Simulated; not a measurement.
Basis sets compared for C6H8CuO10²⁻ (relaxed from a model of cis-[Cu(MeOH)2(ox)2]2-, whose bonding it doesn't keep). The state is a doublet with charge -2. Geometry PBE-D4/def2-SVP. The program on 2 threads of AMD EPYC 7R13 on a shared host and a share (18 GiB) of an NVIDIA H100 80GB HBM3; times are rough, and most runs start from earlier orbitals.

Cartesian coordinates in Å:
```
C -2.491 2.153 0.320
C 0.872 -1.423 -2.494
C -1.286 -1.402 2.311
C 0.023 -2.072 2.874
C 1.690 1.500 -1.038
C 2.987 0.859 -0.414
Cu 0.848 -0.361 0.865
O -3.098 0.896 0.241
O -0.396 -0.856 -2.336
O -1.070 -0.568 1.320
O -2.394 -1.659 2.781
O -0.047 -2.888 3.800
O 1.120 -1.693 2.287
O 0.568 0.989 -0.574
O 1.756 2.383 -1.891
O 4.104 1.251 -0.769
O 2.759 -0.082 0.455
H -2.438 0.254 0.631
H -3.088 2.883 -0.279
H -1.448 2.169 -0.077
H -2.447 2.577 1.365
H -0.272 -0.086 -1.719
H 1.575 -0.805 -3.120
H 0.765 -2.408 -3.009
H 1.409 -1.612 -1.530
```

Single mean-field runs in def2-TZVP are fitted with def2-universal-jkfit. A multiply charged anion in the gas phase is held together partly by the finite basis. At PBE-D4/def2-SVP, PBE-D4/def2-TZVP the highest occupied level of the charge -2 doublet lies above zero (up to 2.20 eV). The electron is either unbound and held by the finite basis, or the level is raised by self-interaction error. In the doublet geometry the species has come apart into loosely held pieces. Another isomer (doublet) lies 0.17 eV lower at PBE0-D4/def2-TZVP; other spin states weren't run for this one.

```tsv
level	functions	energy (Eh)	HOMO (eV)	LUMO (eV)	wall time
PBE-D4/def2-SVP	295	-2624.1751	2.20	3.07	16 s
PBE0-D4/def2-SVP	295	-2624.1514	-0.10	4.00	15 s
```

Estimate the rows for PBE-D4/def2-TZVP (with forces), PBE0-D4/def2-TZVP.


```tsv
level	functions	energy (Eh)	HOMO (eV)	LUMO (eV)	wall time
PBE-D4/def2-TZVP (with forces)	589	-2625.5856	1.72	2.63	18 s
PBE0-D4/def2-TZVP	589	-2625.5443	-0.45	3.86	17 s
```
